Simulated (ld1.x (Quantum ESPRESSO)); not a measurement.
## Scattering properties, TM potential for cadmium

| Item | Value |
| --- | --- |
| Element | Cd |
| Generator | ld1.x (Quantum ESPRESSO) 7.5 |
| Type | norm-conserving Troullier–Martins (Kleinman–Bylander form) |
| Functional | PBE |
| Relativity | scalar-relativistic |
| Frozen core | [Ar] 3d10 |
| Valence charge | 20 |
| Reference configuration | 4s2 4p6 4d10 5s2 5p0 |
| Partial waves | 4p (bound): rc 1.35 bohr; 4d (bound): rc 1.30 bohr; 4s (bound): rc 1.00 bohr |
| Local potential | the s channel |
| Core correction | none |

Occupied shells without a wave of their own: 5s. They enter only through the test configuration that unscreens the potential.

The phase is arctan(r·u′/u) with u = r·R(r), unwrapped; energies in Ry, scanned from -10 to 5 Ry. A pole is an energy at which the radial function vanishes at the test radius. The pseudo phase is shifted by a multiple of π to meet the all-electron one at the reference energy, and phase errors are pseudo minus all-electron; the curves can meet again beyond the range given. Levels narrower than the energy grid can be missing from the lists of poles.

```csv
channel,radius (bohr),reference energy (Ry),"poles, all-electron","poles, pseudo",unbroken range about the reference energy with phases within 0.05 rad,phase error 1 Ry above the reference energy (rad)
s,1.51,-7.78,-6.90,-6.90,below 1.5,-0.000
p,1.51,-4.92,-3.58,-3.59,below 2.2,-0.001
d,1.51,-0.86,1.66,1.63,the whole range,-0.001
```

Phases in the d channel:

```json
{"E (Ry)": "-10.00", "all-electron": "1.346", "pseudo": "1.345"}
{"E (Ry)": "-9.52", "all-electron": "1.339", "pseudo": "1.339"}
{"E (Ry)": "-9.04", "all-electron": "1.331", "pseudo": "1.331"}
{"E (Ry)": "-8.56", "all-electron": "1.323", "pseudo": "1.322"}
{"E (Ry)": "-8.08", "all-electron": "1.313", "pseudo": "1.313"}
{"E (Ry)": "-7.60", "all-electron": "1.303", "pseudo": "1.302"}
{"E (Ry)": "-7.12", "all-electron": "1.290", "pseudo": "1.290"}
{"E (Ry)": "-6.64", "all-electron": "1.276", "pseudo": "1.276"}
{"E (Ry)": "-6.16", "all-electron": "1.260", "pseudo": "1.259"}
{"E (Ry)": "-5.68", "all-electron": "1.240", "pseudo": "1.239"}
{"E (Ry)": "-5.20", "all-electron": "1.215", "pseudo": "1.215"}
{"E (Ry)": "-4.72", "all-electron": "1.185", "pseudo": "1.184"}
{"E (Ry)": "-4.24", "all-electron": "1.145", "pseudo": "1.144"}
{"E (Ry)": "-3.76", "all-electron": "1.092", "pseudo": "1.091"}
{"E (Ry)": "-3.28", "all-electron": "1.014", "pseudo": "1.013"}
{"E (Ry)": "-2.80", "all-electron": "0.894", "pseudo": "0.892"}
{"E (Ry)": "-2.32", "all-electron": "0.687", "pseudo": "0.685"}
{"E (Ry)": "-1.84", "all-electron": "0.299", "pseudo": "0.297"}
{"E (Ry)": "-1.36", "all-electron": "-0.318", "pseudo": "-0.319"}
{"E (Ry)": "-0.88", "all-electron": "-0.861", "pseudo": "-0.861"}
{"E (Ry)": "-0.40", "all-electron": "-1.166", "pseudo": "-1.166"}
{"E (Ry)": "0.08", "all-electron": "-1.333", "pseudo": "-1.334"}
{"E (Ry)": "0.56", "all-electron": "-1.437", "pseudo": "-1.438"}
{"E (Ry)": "1.04", "all-electron": "-1.507", "pseudo": "-1.508"}
{"E (Ry)": "1.52", "all-electron": "-1.558", "pseudo": "-1.560"}
{"E (Ry)": "2.00", "all-electron": "-1.599", "pseudo": "-1.602"}
{"E (Ry)": "2.48", "all-electron": "-1.633", "pseudo": "-1.636"}
{"E (Ry)": "2.96", "all-electron": "-1.663", "pseudo": "-1.667"}
{"E (Ry)": "3.44", "all-electron": "-1.690", "pseudo": "-1.696"}
{"E (Ry)": "3.92", "all-electron": "-1.717", "pseudo": "-1.723"}
{"E (Ry)": "4.40", "all-electron": "-1.742", "pseudo": "-1.750"}
{"E (Ry)": "4.88", "all-electron": "-1.769", "pseudo": "-1.779"}
```

The run behind this took 1.6 s of wall time on one thread (processor not recorded).
